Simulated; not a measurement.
Q: Coherent X-ray form factor from a spherical all-electron density. Method: Dirac Kohn-Sham, LDA (Slater exchange, Perdew-Wang correlation), spin-unpolarised, spherical densities, finite nucleus; Fermi nuclear charge, rms radius of each element as measured or else 0.836 A^(1/3) + 0.57 fm; computed with a radial shooting solver on a logarithmic mesh with Libxc functionals.

sin(theta)/lambda (1/angstrom)  f0 (electrons)
0.05                                    90.073
0.1                                     87.478
0.15                                    83.685
0.2                                     79.267
0.25                                    74.722
0.3                                     70.374
0.4                                     62.774
0.5                                     56.561
0.6                                     51.339
0.8                                     42.899
1                                       36.445
1.25                                    30.221
1.5                                     25.265
2                                       18.344

The species is in the configuration that NIST lists as its ground one. Which atom or ion scatters so?

A: The plutonium ion Pu3+, [Rn] 5f5. Extrapolating in s^2 from the first two rows gives f0(0) = 90.9, near the electron count 91; among species with that count, the fall with angle is slower the higher Z, and the table is that of Z = 94; from so few rows the species is fixed only to a neighbour or two.

Cost: the run behind this took 0.25 s (wall time) on one thread (processor not recorded).
